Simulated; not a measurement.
`[SiH3][Zn][Cl]` + `O[SiH3]` → `[SiH3][O][Zn][Cl]` + SiH₄ at 700 K and 1 bar (cleavage of the Zn–Si bond).

Gas-phase electronic energies from the program, PBE0-D4/def2-TZVP geometries. CBS: MP2 limit from def2 TZ/QZ plus the TZ coupled-cluster correction, frozen cores. This one scheme is used for every species. Scalar relativity is left out up to krypton. Each species was taken in one conformer, which may not be the lowest.

| species | CCSD(T)/CBS energy (Eh) | H − E (kJ/mol) | S (J/(mol·K)) |
| --- | --- | --- | --- |
| `[SiH3][Zn][Cl]` | -2529.09474 | 122.6 | 393.0 |
| `O[SiH3]` | -366.69042 | 144.6 | 321.7 |
| `[SiH3][O][Zn][Cl]` | -2604.33020 | 144.1 | 455.4 |
| SiH₄ | -291.46306 | 115.5 | 252.9 |

H − E and S are ideal-gas, rigid-rotor, harmonic terms from PBE0-D4/def2-TZVP, for one conformer and one mirror image of each species. 1 Eh = 2625.50 kJ/mol, R = 8.31446 J/(mol·K).

Q: By hand: ΔE, ΔH, ΔS and ΔG.

A: ΔE = (-2604.33020) + (-291.46306) − (-2529.09474) − (-366.69042) = -0.00810 Eh = -21.3 kJ/mol. Δ(H − E) = 144.1 + 115.5 − 122.6 − 144.6 = -7.6, so ΔH = -28.9 kJ/mol. ΔS = 455.4 + 252.9 − 393.0 − 321.7 = -6.4 J/(mol·K). ΔG = -28.9 − 700 × (-6.4)/1000 = -24.4 kJ/mol.

Q: By hand: the equilibrium constant, and the temperature at which ΔG would vanish if ΔH and ΔS stayed fixed.

A: log₁₀ K = −ΔG/(RT ln 10) = 1.8. ΔG = 0 at ΔH/ΔS = 4516 K, far beyond where these terms or the molecules hold.

The number of gas molecules stays the same, so ΔS is small and ΔH decides. A doubt of 5 kJ/mol in ΔE shifts log₁₀ K by 0.4 here. Other conformers and mirror images would add mixing entropy, several J/(mol·K) or more a flexible species. Modes under 60 cm⁻¹, often nearly free rotors, make the harmonic entropy too high. These are equilibria of isolated gas molecules and say nothing of rates. Largest T1 diagnostic: 0.015 (customary marks: 0.02 for closed shells, 0.045 for open ones).

Wall times of runs on species here (5 to 7 atoms): PBE0-D4/def2-TZVP relaxation (4 runs), 2 to 40 s each; PBE0-D4/def2-TZVP vibrational analysis (4 runs), 9 to 87 s each. They ran on 2 to 4 threads of Arm Neoverse V1 or Arm Neoverse V2 (where recorded). Some hosts were shared, so the times are rough. The program was a development build.
